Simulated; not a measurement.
```yaml
crystal:
  periodic: [false, false, false]
  atoms:
    - {symbol: V, position_ang: [3.969106, 1.622127, -0.326892]}
    - {symbol: C, position_ang: [1.138157, 0.432288, -0.108759]}
    - {symbol: C, position_ang: [-2.463267, -0.971917, 0.218797]}
    - {symbol: C, position_ang: [2.360887, 0.901681, -0.225239]}
    - {symbol: C, position_ang: [-3.687815, -1.445804, 0.332248]}
    - {symbol: C, position_ang: [-0.056873, -0.034795, 0.000236]}
    - {symbol: C, position_ang: [-1.260195, -0.503580, 0.109599]}
basis:
  gaussian: {orbitals: def2-TZVP, initial_orbitals: start.molden}
total_charge: 1
hamiltonian: {xc: pbe}
correlation: {method: rpa}
scf: {omitted_lower_state_checks: [starts]}
```

The file start.molden holds the orbitals of an earlier run on this structure, at another level or in another basis.

```sh
$ dft run in.yaml --threads 4 --pin off --events-out ev --progress --plain --max-ram 4787MiB
```

It prints (some lines left out):

```
Functional definition: PBE
1585 factors; integrals over basis functions are off by at most 9.1e-4 eV
mean field evaluation 1: about -31880.0014 eV, gradient 1.1e1 eV
mean field evaluation 2: about -31880.2144 eV, gradient 2.9e-1 eV
mean field evaluation 4: about -31880.2207 eV, gradient 3.3e-1 eV
mean field evaluation 8: about -31880.2210 eV, gradient 6.7e-4 eV
mean field evaluation 16: about -31880.2210 eV, gradient 2.0e-9 eV
mean field -31880.22100134 eV, -1171.5765126093 hartree, gradient 9.8e-10 eV, S^2 0.000000; 0 other end points of the search recorded, 0 dependent functions left out; unrestricted orbitals would lower it
mean field evaluation 32: about -31827.0347 eV, gradient 1.4e-1 eV
11 core orbitals not correlated: weight in the atoms' cores, before any rotation towards them, 1.000 or more for the frozen orbitals, at most 0.000 for the correlated occupied ones
reference -31819.09672467 eV, -1169.3302368732 hartree; 18, 18 occupied and 202, 202 virtual orbitals, 1585 factors
Error: the energy between an occupied orbital and the lowest state that it is excited into in its spin channel is -0.3269 eV and must be positive: a state without a gap has no random-phase energy
```

Q: Can the result of this run be used?

A: No. The run stopped with an error. The reference has no gap: an occupied orbital lies above an empty one, and the correlation energy can't be formed.

The calculation behind this (7 atoms in its input) lasted 32 s of wall time on 4 threads of Arm Neoverse V2. The host was shared with other jobs. The program was a development build.
